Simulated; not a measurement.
F II, configuration [He] 2s1 2p4 3p1 (not the ground configuration). Method: scalar-relativistic Kohn-Sham, PW91, spin-unpolarised, spherical densities, finite nucleus; Fermi nuclear charge, rms radius 2.8976 fm; computed with a radial shooting solver on a logarithmic mesh with Libxc functionals.

Radial electron density D(r) = 4 pi r^2 rho(r):

```
   r/bohr * D(r) (the largest magnitude, 9.5, reaches the edge; | marks zero)
  0.01162 |   *
  0.01489 |    *
  0.01893 |       *
  0.02426 |           *
  0.03108 |                 *
  0.03983 |                        *
  0.05063 |                                *
  0.06489 |                                         *
  0.08315 |                                                 *
   0.1057 |                                                      *
   0.1355 |                                                     *
   0.1736 |                                               *
   0.2207 |                                    *
   0.2828 |                           *
   0.3624 |                       *
   0.4643 |                         *
   0.5903 |                             *
   0.7564 |                             *
   0.9694 |                       *
    1.232 |              *
    1.579 |      *
    2.024 |  *
    2.572 | *
    3.297 | *
    4.224 |*
    5.413 |*
    6.882 *
    8.819 *
     11.3 *
```

D(r) has 3 maxima, at r = 0.116, 0.671, 3.17 bohr, and minima at 0.371, 2.72 bohr, inside which lie 2.27, 7.20 electrons.

The calculation behind this needed 0.06 s of wall time on one thread (processor not recorded).
